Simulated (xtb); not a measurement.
C3H12AsGa, charge +1, doublet, at the geometry of the source list (GFN-xTB shapes and energies of metal compounds can be far from the true ones) (a state made from the parent by changing its charge; the spin is typed, not shown lowest); GFN0-xTB (xtb 6.7.1).

Here is a job for xtb.
```
$ xtb mol.xyz --gfn 0 --chrg 1 --uhf 1 --ohess --json

# file mol.xyz
17

Ga    -0.54990000     0.39840000     0.51300000
C      0.12500000     2.23830000    -0.06980000
H      0.98540000     2.14620000    -0.74050000
H      0.44240000     2.84140000     0.78660000
H     -0.64780000     2.80210000    -0.60220000
C      0.22780000    -0.49340000     2.18020000
H      0.59520000     0.24510000     2.89970000
H      1.06950000    -1.14340000     1.91950000
H     -0.51690000    -1.11110000     2.69180000
C     -2.14280000    -0.44760000    -0.45040000
H     -2.88170000     0.30630000    -0.74000000
H     -2.65240000    -1.18480000     0.17830000
H     -1.82330000    -0.95790000    -1.36510000
As     1.53560000    -1.08990000    -1.39220000
H      2.21200000    -0.51120000    -2.59660000
H      1.19220000    -2.30060000    -2.20100000
H      2.82980000    -1.73790000    -1.01120000
```

Question: Predict the main parts of the log of this xtb run.

Answer: 
```
   ID    Z sym.   atoms
    1   31 Ga     1
    2    6 C      2, 6, 10
    3    1 H      3-5, 7-9, 11-13, 15-17
    4   33 As     14

           -------------------------------------------------
          |                Calculation Setup                |
           -------------------------------------------------

molecular fragmentation (1/2 indicates fragments):
11111111111112222
# atoms in fragment 1/2:    13     4
 fragment masses (1/2) :      114.83       77.95
CMA distance (Bohr)    :   6.152
constraining FC (au)   :  0.0500

           -------------------------------------------------
          |                 G F N 0 - x T B                 |
           -------------------------------------------------

          ...................................................
          :                      SETUP                      :
          :.................................................:
          :  # basis functions                  56          :
          :  # atomic orbitals                  54          :
          :  # shells                           36          :
          :  # electrons                        31          :
          :  electronic temp.          300.0000000     K    :
          :  accuracy                    1.0000000          :
          :  -> integral cutoff          0.2500000E+02      :
          :  -> integral neglect         0.1000000E-07      :
          ...................................................

         :::::::::::::::::::::::::::::::::::::::::::::::::::::
         ::                     SUMMARY                     ::
         :::::::::::::::::::::::::::::::::::::::::::::::::::::
         :: total energy             -14.946214389715 Eh    ::
         :: gradient norm              0.037176120537 Eh/a0 ::
         :: HOMO-LUMO gap              4.770593811472 eV    ::
         ::.................................................::
         :: H0 energy                -16.397674196233 Eh    ::
         :: repulsion energy           0.193344458648 Eh    ::
         :: electrostat energy         1.262306888177 Eh    ::
         :: -> Gsolv                   0.000000000000 Eh    ::
         ::    -> Gsasa                0.000000000000 Eh    ::
         ::    -> Gshift               0.000000000000 Eh    ::
         :: dispersion energy         -0.004191540307 Eh    ::
         :: short-range corr.          0.000000000000 Eh    ::
         :: add. restraining           0.000000000000 Eh    ::
         :: total charge               1.000000000000 e     ::
         :::::::::::::::::::::::::::::::::::::::::::::::::::::

      -----------------------------------------------------------
     |                   =====================                   |
     |                        A N C O P T                        |
     |                   =====================                   |
     |               Approximate Normal Coordinate               |
     |                Rational Function Optimizer                |
      -----------------------------------------------------------
      -----------------------------------------------------------
     |                   =====================                   |
     |                        A N C O P T                        |
     |                   =====================                   |
     |               Approximate Normal Coordinate               |
     |                Rational Function Optimizer                |
      -----------------------------------------------------------

          ...................................................
          :                      SETUP                      :
          :.................................................:
          :   optimization level            normal          :
          :   max. optcycles                   200          :
          :   ANC micro-cycles                  20          :
          :   degrees of freedom                45          :
          :.................................................:
          :   RF solver                   davidson          :
          :   write xtbopt.log                true          :
          :   linear?                        false          :
          :   energy convergence         0.5000000E-05 Eh   :
          :   grad. convergence          0.1000000E-02 Eh/α :
          :   maxmium RF displ.          1.0000000          :
          :   Hlow (freq-cutoff)         0.1000000E-01      :
          :   Hmax (freq-cutoff)         5.0000000          :
          :   S6 in model hess.         20.0000000          :
          ...................................................

generating ANC from exact Hessian ...
Using Lindh-Hessian (1995)
 Shifting diagonal of input Hessian by    1.9093801279350765E-002
 Lowest  eigenvalues of input Hessian
    0.010000    0.018442    0.018736    0.018745    0.000000    0.000000
    0.000000    0.000000    0.000000    0.000000    0.019439    0.019455
    0.020154    0.020393    0.020400    0.020766    0.020801    0.020809
 Highest eigenvalues
    1.047562    1.048180    1.048931    1.050057    1.052759    1.053115

........................................................................
.............................. CYCLE    1 ..............................
........................................................................
 * total energy  :   -14.9462144 Eh     change        0.0000000E+00 Eh
   gradient norm :     0.0371761 Eh/α   predicted     0.0000000E+00 (   0.00%)
   displ. norm   :     0.1227709 α      lambda       -0.2867910E-02
   maximum displ.:     0.0543749 α      in ANC's #15, #31, #21, ...

........................................................................
.............................. CYCLE    2 ..............................
........................................................................
 * total energy  :   -14.9480798 Eh     change       -0.1865375E-02 Eh
[...]
 * total energy  :   -14.9656963 Eh     change       -0.2440761E-04 Eh
 * total energy  :   -14.9657146 Eh     change       -0.1829135E-04 Eh
 * total energy  :   -14.9657279 Eh     change       -0.1332087E-04 Eh
 * total energy  :   -14.9657684 Eh     change       -0.4049596E-04 Eh
 * total energy  :   -14.9657999 Eh     change       -0.3150443E-04 Eh
 * total energy  :   -14.9653903 Eh     change        0.4095608E-03 Eh
 * total energy  :   -14.9658346 Eh     change       -0.4443143E-03 Eh
 * total energy  :   -14.9658524 Eh     change       -0.1775645E-04 Eh
 * total energy  :   -14.9658590 Eh     change       -0.6601918E-05 Eh
 * total energy  :   -14.9658410 Eh     change        0.1801006E-04 Eh
 * total energy  :   -14.9658690 Eh     change       -0.2799156E-04 Eh
 * total energy  :   -14.9658709 Eh     change       -0.1874845E-05 Eh
   *** GEOMETRY OPTIMIZATION CONVERGED AFTER 87 ITERATIONS ***
         :: total energy             -14.965870860126 Eh    ::
[...]
  41:  1.87  42:  1.84  43:  1.24  44:  1.25  45:  1.99  46:  1.99  47:  2.00  48:  1.99
  49:  1.10  50:  2.07  51:  2.08
 IR intensities (km·mol⁻¹)
   1:  1.21   2:  3.43   3:  2.63   4:  4.23   5:  2.86   6:  1.82   7:  0.02   8:  0.05
   9:  0.10  10:  0.05  11:  1.66  12:  0.01  13:  0.06  14:  0.06  15: 17.53  16: 18.96
  17:  0.41  18:  0.30  19:  0.62  20:  2.52  21:  7.24  22:  0.38  23:  0.09  24:  0.34
  25:  0.42  26: 11.73  27:  4.07  28: 88.68  29: 59.68  30: 95.70  31:  0.87  32:  0.69
  33:  9.07  34: 14.62  35: 20.38  36: 12.83  37: 15.08  38:  8.23  39: 20.56  40:  9.54
  41: 21.78  42: 37.60  43: 15.21  44: 29.16  45:  2.20  46:  2.44  47:  3.60  48:  2.35
  49: 15.79  50:  2.63  51:  2.27
Molecule has no symmetry elements
It seems to be the C1 point group
 Raman intensities (Ä⁴*amu⁻¹)
   1:  0.00   2:  0.00   3:  0.00   4:  0.00   5:  0.00   6:  0.00   7:  0.00   8:  0.00
   9:  0.00  10:  0.00  11:  0.00  12:  0.00  13:  0.00  14:  0.00  15:  0.00  16:  0.00
  17:  0.00  18:  0.00  19:  0.00  20:  0.00  21:  0.00  22:  0.00  23:  0.00  24:  0.00
  25:  0.00  26:  0.00  27:  0.00  28:  0.00  29:  0.00  30:  0.00  31:  0.00  32:  0.00
  33:  0.00  34:  0.00  35:  0.00  36:  0.00  37:  0.00  38:  0.00  39:  0.00  40:  0.00
  41:  0.00  42:  0.00  43:  0.00  44:  0.00  45:  0.00  46:  0.00  47:  0.00  48:  0.00
  49:  0.00  50:  0.00  51:  0.00
 output can be read by thermo (or use thermo option).
 writing <g98.out> molden fake output.
 recommended (thermochemical) frequency scaling factor: 1.0
           -------------------------------------------------
          |             Thermodynamic Functions             |
           -------------------------------------------------

c1  symmetry found (for desy threshold:  0.10E+00) used in thermo
 inverting freq            1   8.9768360216725469

          ...................................................
          :                      SETUP                      :
          :.................................................:
          :  # frequencies                          45      :
          :  # imaginary freq.                       0      :
          :  linear?                             false      :
          :  only rotor calc.                    false      :
          :  symmetry                               c1      :
          :  rotational number                       1      :
          :  scaling factor                  1.0000000      :
          :  rotor cutoff                   50.0000000 cm⁻¹ :
          :  imag. cutoff                  -20.0000000 cm⁻¹ :
          :.................................................:

    mode    ω/cm⁻¹     T·S(HO)/kcal·mol⁻¹    T·S(FR)/kcal·mol⁻¹   T·S(vib)
   ------------------------------------------------------------------------
       1      8.98    -2.45243 (  0.10%)    -1.56509 ( 99.90%)    -1.56601
       2      2.70    -3.16342 (  0.00%)    -1.92010 (100.00%)    -1.92011
       3      6.01    -2.68975 (  0.02%)    -1.68365 ( 99.98%)    -1.68386
       4      7.01    -2.59903 (  0.04%)    -1.63834 ( 99.96%)    -1.63871
       5     25.72    -1.82908 (  6.54%)    -1.25339 ( 93.46%)    -1.29107
       6     28.22    -1.77431 (  9.21%)    -1.22597 ( 90.79%)    -1.27646
       7     42.88    -1.52688 ( 35.11%)    -1.10198 ( 64.89%)    -1.25118
       8     47.32    -1.46881 ( 44.51%)    -1.07284 ( 55.49%)    -1.24909
       9     50.17    -1.43436 ( 50.33%)    -1.05553 ( 49.67%)    -1.24620
      10     59.21    -1.33674 ( 66.29%)    -1.00645 ( 33.71%)    -1.22538
      11     71.13    -1.22892 ( 80.38%)    -0.95210 ( 19.62%)    -1.17460
      12     75.38    -1.19489 ( 83.78%)    -0.93491 ( 16.22%)    -1.15273
      13    179.49    -0.69578 ( 99.40%)    -0.67791 (  0.60%)    -0.69567
   ------------------------------------------------------------------------

   temp. (K)  partition function   enthalpy   heat capacity  entropy
                                   cal/mol     cal/K/mol   cal/K/mol   J/K/mol
 298.15  VIB  0.465E+13             8609.819     31.971     66.640
         ROT  0.420E+07              888.752      2.981     33.286
         INT  0.195E+20             9498.571     34.951     99.926
         TR   0.259E+28             1481.254      4.968     41.656
         TOT                       10979.8252    39.9196   141.5811   592.3755

       T/K    H(0)-H(T)+PV         H(T)/Eh          T*S/Eh         G(T)/Eh
   ------------------------------------------------------------------------
    298.15    0.174975E-01    0.135638E+00    0.672698E-01    0.683679E-01
   ------------------------------------------------------------------------

         :::::::::::::::::::::::::::::::::::::::::::::::::::::
         ::                  THERMODYNAMIC                  ::
         :::::::::::::::::::::::::::::::::::::::::::::::::::::
         :: total free energy         -14.897502980677 Eh   ::
         ::.................................................::
         :: total energy              -14.965870860126 Eh   ::
         :: zero point energy           0.118140177993 Eh   ::
         :: G(RRHO) w/o ZPVE           -0.049772298543 Eh   ::
         :: G(RRHO) contrib.            0.068367879450 Eh   ::
         :::::::::::::::::::::::::::::::::::::::::::::::::::::
imag cut-off (cm-1) :    5.00
 found            1  significant imaginary frequency
 writing imag mode distorted coords to xtbhess.xyz
 for further optimization.

optimized geometry written to: xtbopt.xyz

           -------------------------------------------------
          | TOTAL ENERGY              -14.965870860126 Eh   |
          | TOTAL ENTHALPY            -14.830233216912 Eh   |
          | TOTAL FREE ENERGY         -14.897502980677 Eh   |
          | GRADIENT NORM               0.000543557244 Eh/α |
          | HOMO-LUMO GAP               3.625875980314 eV   |
           -------------------------------------------------

normal termination of xtb
```
